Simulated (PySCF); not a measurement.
Input for PySCF:
```python
from pyscf import gto, scf, dft

mol = gto.Mole()
mol.atom = '''
    Si   -0.33005146   -2.31792986   -0.65220940
    Si   -0.04465216   -0.01683530    0.00329636
    Si   -1.46394642    1.75091598   -0.85224401
    Si   -0.39923860   -0.04056675    2.42775327
    Si    2.14056376    0.55312870   -0.89698304
    H    -1.73875633   -2.58944098   -0.25811820
    H     0.63695309   -3.17225080   -0.00767602
    H    -0.20883868   -2.29871966   -2.11384468
    H    -0.98033571    3.09166824   -0.35663482
    H    -2.75961186    1.47570738   -0.27762991
    H    -1.43534417    1.64829806   -2.27499161
    H    -1.74435790   -0.36702844    2.72308451
    H     0.59653881   -1.00690741    2.95971858
    H    -0.09751493    1.30286145    2.83115968
    H     3.13127941   -0.38161066   -0.26293925
    H     2.20197511    0.40698909   -2.33239793
    H     2.50183103    1.85192016   -0.43248474
'''
mol.basis = 'sto-3g'
mol.charge = 1
mol.spin = 1
mol.verbose = 4
mol.build()

mf = dft.UKS(mol)
mf.xc = 'r2scan'
mf.kernel()
g = mf.nuc_grad_method()
grad = g.kernel()
```

Problem. What is the computed HOMO energy (R2SCAN/STO-3G, gradient (PySCF))?

Solution. -9.61 eV

Problem. Give the number of basis functions at the level R2SCAN/STO-3G, gradient.

Solution. 57

Problem. Estimate the <S^2> that R2SCAN/STO-3G, gradient returns for this input.

Solution. 0.751

Problem. What Mulliken (on the basis functions themselves) charges in atom order does R2SCAN/STO-3G, gradient give?

Solution. Si1 0.44, Si2 0.11, Si3 0.44, Si4 0.45, Si5 0.43, H6 -0.07, H7 -0.07, H8 -0.07, H9 -0.07, H10 -0.08, H11 -0.07, H12 -0.07, H13 -0.07, H14 -0.08, H15 -0.08, H16 -0.07, H17 -0.08

These values belong to the state on which the SCF converged, which isn't shown to be the lowest.
